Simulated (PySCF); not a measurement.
NQR parameters of `C[P](C)(C)->[Pt-]([Cl])([Cl])[Cl]`, [C3H9Cl3PPt]-

Geometry:
```csv
atom,x (Å),y (Å),z (Å)
Pt1,-2.173,-0.011,0.007
P2,0.039,-0.052,0.002
C3,0.770,0.899,-1.378
C4,0.782,0.732,1.478
C5,0.879,-1.671,-0.094
H6,1.867,0.965,-1.310
H7,0.310,1.898,-1.333
H8,0.478,0.424,-2.326
H9,0.344,1.739,1.540
H10,0.481,0.164,2.369
H11,1.881,0.781,1.415
H12,0.544,-2.289,0.751
H13,0.549,-2.182,-1.008
H14,1.974,-1.550,-0.084
Cl15,-1.934,2.339,0.184
Cl16,-4.529,0.155,0.021
Cl17,-2.291,-2.341,-0.175
```

Total charge -1.

Calculated values (PySCF integrals, density fitting): field gradients with picture change, PBE0/pcSseg-1 (x2c-TZVPall-2c with s functions decontracted on Pt, pcSseg-1 with s functions decontracted on Cl, pcSseg-1 with s functions decontracted on P), two-component X2C with spin–orbit coupling (screened-nuclear two-electron part), gas phase, finite nuclei, structure from PBE0-D3(BJ)/def2-SVP.

Quadrupole moments (barn): 35Cl -0.08165.

Q: Give Vzz, the asymmetry η and eQq/h.

A: 
| nucleus | atoms | Vzz (au) | η | eQq/h (MHz) |
| --- | --- | --- | --- | --- |
| 35Cl | Cl15/Cl17 | 2.409 | 0.10 | -46.2 |
| 35Cl | Cl16 | 2.098 | 0.22 | -40.2 |

Q: Where would the pure NQR of 35Cl at Cl15/Cl17 lie?

A: I = 3/2: ν = ½|eQq/h|(1 + η²/3)^½ = 23 MHz, an estimate for the free molecule; solids mostly lie some per cent lower.

Q: What do the heavy atoms' gradients become without picture change?

A: 
```csv
atoms,with picture change,without
Pt1,1.443,-2.394
```

Vzz in au. Without picture change the untransformed operator acts on decoupled orbitals, whose amplitude near the nucleus is too large.

Timing: the PySCF run behind this (17 atoms in its input) took 21 min on one thread of Arm Neoverse V2, with a peak memory of 2.8 GiB. The host was shared with other jobs.
